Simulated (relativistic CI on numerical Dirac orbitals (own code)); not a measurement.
Calculated at this level of theory: Dirac-Coulomb-Breit CI, KLI orbitals optimised for each configuration, model QED, unscaled Slater integrals (own radial code, finite nucleus).

The strongest absorption lines from the ground level of an ion, among the configurations computed and to levels below about 341 eV (vacuum wavelength in nm, gf): 3.6579 (2.7), 4.5601 (1.6), 5.0590 (6.6), 5.0638 (3), 5.1003 (4.1), 5.5738 (27), 5.5773 (14), 5.6114 (17).

Task: Which ion is it?
A. Fm²³⁺
B. Rf²⁷⁺
C. Rf²⁵⁺
D. No²⁵⁺

Result: B. Rf²⁷⁺ has 77 electrons and the ground level 5s2 5p6 5d9 2D_5/2; the strongest line goes to 5s2 5p6 5d8 5f 2F°_7/2. The pattern of lines fixes the number of electrons, and along that sequence the line energies rise steadily with the charge (about as its square where n changes within one kind of shell, about linearly where n is kept but much faster in heavy ions where fine structure, which grows about as Z⁴, sets the gap, and irregularly where shells cross), which fixes Z. Configurations outside the model, such as inner-shell arrays, can give stronger lines. At this charge energies of transitions that change n are usually good to better than 1 %, and those within a shell (Δn = 0) to a few per cent.

LS names give the leading component of a level, which can be under half, so a name can repeat, a term be missing and a line seem to break the LS rules.

Time and hardware: the calculation behind this took 4.6 s of wall time on one thread of Arm Neoverse N1. The host was shared with other jobs, which can slow a run.
